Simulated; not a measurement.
# One step, two centres

Four-centre ligand exchange, with the central atom changed down its group and all else kept; in the first member these bonds form or tighten: B–O, C–H; these break or loosen: B–C, H–O.

Gas-phase electronic energies, without zero-point energy, by CCSD(T) at an estimated basis limit (MP2 extrapolated from triple and quadruple zeta, plus CCSD(T) − MP2 in triple zeta); the program, def2-TZVPP and QZVPP, frozen cores, on PBE0-D4/def2-TZVP structures. Extrapolation: Hartree–Fock as exp(−7.88 √X), correlation as X^−2.97. All energies, in eV, count from the separated reactants, without counterpoise correction; the start and end structures are the complexes reached by relaxing down from the saddle, and deeper ones may exist. Brackets give SMILES, or, where every atom is bracketed, only which atoms are joined. Steps whose reference was doubtful or whose search ended elsewhere are left out.

| reactants | products | start structure | saddle | end structure | saddle by PBE0-D4/TZ |
| --- | --- | --- | --- | --- | --- |
| CH₃BF₂ ([CH3][B]([F])[F]) + H₂O | BHOF₂ ([OH][B]([F])[F]) + CH₄ | -0.222 | 1.293 | -1.268 | 1.039 |
| CH₃AlF₂ ([CH3][Al]([F])[F]) + H₂O | AlHOF₂ ([OH][Al]([F])[F]) + CH₄ | -1.038 | ? | -1.488 | -0.207 |

(1) What is the height of the saddle for CH₃AlF₂ ([CH3][Al]([F])[F]) + H₂O? (Judge from chemistry; the value comes from the calculation.)

(2) How do the PBE0-D4 saddles lie against the coupled-cluster estimate?

This is the kind of ligand exchange by which a precursor binds to a hydroxyl group, or is hydrolysed, in atomic layer deposition of oxides.

T1 diagnostic: at most 0.013.

For scale, one of the runs: CCSD(T)/def2-TZVPP, 236 basis functions, launched by `dft run in.yaml --threads 4 --pin off --events-out ev --progress --plain --max-ram 9574MiB`. Hardware: 4 CPU threads of an Intel Xeon, shared host. Wall time 3.1 min; peak host memory 4.6 GiB.

## Answers

(1) Computed: -0.047 eV relative to the separated reactants, the lower of the two; above its start structure the barrier is -0.047 − (-1.038) ≈ 0.991 eV.

Aluminium, larger and more positive than boron, binds the incoming molecule more strongly, and well and saddle both drop.

(2) Both lower, by 0.160 to 0.255 eV.
